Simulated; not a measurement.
Input:

Input:
```yaml
crystal:
  periodic: [false, false, false]
  atoms:
    - {symbol: F, position_ang: [0.97272765, 1.36834097, -1.43399398]}
    - {symbol: H, position_ang: [-0.00015240, 1.35930830, -1.26997518]}
    - {symbol: O, position_ang: [-1.80058788, -0.01989476, 1.32321743]}
    - {symbol: H, position_ang: [-1.11414281, -0.73527553, 1.34000439]}
    - {symbol: H, position_ang: [-1.73281661, 0.43264982, 2.16928368]}
    - {symbol: O, position_ang: [2.08891159, -0.81605466, -0.30246801]}
    - {symbol: H, position_ang: [1.73767591, -0.03581553, -0.77893499]}
    - {symbol: H, position_ang: [2.93452408, -0.54502339, 0.06709680]}
    - {symbol: O, position_ang: [-1.43884068, 1.24647832, -0.97422846]}
    - {symbol: H, position_ang: [-1.62851306, 0.82308786, -0.09251102]}
    - {symbol: H, position_ang: [-1.97992608, 2.03762535, -1.04787812]}
    - {symbol: O, position_ang: [0.16878109, -1.83915767, 1.30273430]}
    - {symbol: H, position_ang: [-0.02410368, -2.72546347, 0.98236027]}
    - {symbol: H, position_ang: [0.90679301, -1.49713195, 0.74245781]}
basis:
  gaussian:
    orbitals: aug-cc-pVDZ
magnetization: {spin_polarized: false}
correlation: {method: ccsd_t, electrons: outside_noble_gas}
output: {forces: true}
```

Task: What final total energy does it print?

Result: -405.42278 Eh (CCSD(T)/aug-cc-pVDZ). The basis has 196 functions.
